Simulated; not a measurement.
CH$_{7}$BN$_{2}$, SMILES `NBCN`. Charge 0, multiplicity 1.

```xyz
11

N    -1.492   -1.111   -0.528
B    -0.223   -0.547   -0.610
C     0.386    0.255    0.603
N     1.510    1.105    0.227
H    -2.088   -1.023    0.278
H    -1.893   -1.665   -1.265
H     0.396   -0.704   -1.626
H     0.756   -0.505    1.308
H    -0.416    0.785    1.147
H     1.258    1.721   -0.533
H     1.805    1.689    0.999
```

Problem. What are the harmonic wavenumbers in cm⁻¹ at PBE0-D4/def2-TZVP (finite differences of forces, unscaled)? (An estimate is asked.)

Solution. The program gave: 28, 222, 267, 420, 520, 584, 771, 808, 841, 945, 1005, 1096, 1128, 1164, 1261, 1340, 1436, 1469, 1643, 1665, 2594, 2936, 3009, 3531, 3612, 3613, 3712.

Problem. Is this a minimum?

Solution. Yes, all 27 modes are real.

Problem. Give the ideal-gas thermochemistry at 298.15 K and 1 bar (rigid rotor, harmonic oscillator; point group C1, symmetry number 1).

Solution. Zero-point energy 248.9 kJ/mol; H(298) − E = 266.6 kJ/mol; entropy 313.4 J/(mol·K), of which translation 159.5, rotation 101.4, vibration 52.5; G(298) − E = 173.2 kJ/mol. Modes under 100 cm⁻¹ are hindered rotations or soft bends, so the harmonic entropy is rough.

Wall times of runs on this molecule (11 atoms): PBE0-D4/def2-TZVP relaxation, 65 s; PBE0-D4/def2-TZVP vibrational analysis, 2.8 min. They ran on 2 threads of Intel Xeon Platinum 8259CL. The hosts were shared, so the times are rough. The program was a development build.
